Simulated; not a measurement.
Values are calculated unless marked as measured or tabulated.
Species: the polonium ion Po4+. Configuration: [Kr] 4d10 4f14 5s2 5p5.75 5d10 6s2 6d0.25 (fractional occupations, a model configuration). Code: a radial shooting solver on a logarithmic mesh with Libxc functionals. Model: Dirac Kohn-Sham, LDA (Slater exchange, VWN5 correlation), spin-unpolarised, spherical densities, finite nucleus; open shells fill j = l - 1/2 first; Fermi nuclear charge, rms radius 5.5628 fm.

X-ray form factor f0, the Fourier transform of the density (f0(0) = 80):

| sin(theta)/lambda (1/angstrom) | f0 (electrons) |
|---|---|
| 0.05 | 79.288 |
| 0.1 | 77.290 |
| 0.15 | 74.342 |
| 0.2 | 70.827 |
| 0.25 | 67.069 |
| 0.3 | 63.305 |
| 0.4 | 56.296 |
| 0.5 | 50.301 |
| 0.6 | 45.288 |
| 0.8 | 37.424 |
| 1 | 31.336 |
| 1.25 | 25.316 |
| 1.5 | 20.855 |
| 2 | 15.729 |

The calculation behind this took 0.17 s of wall time on one thread (processor not recorded).
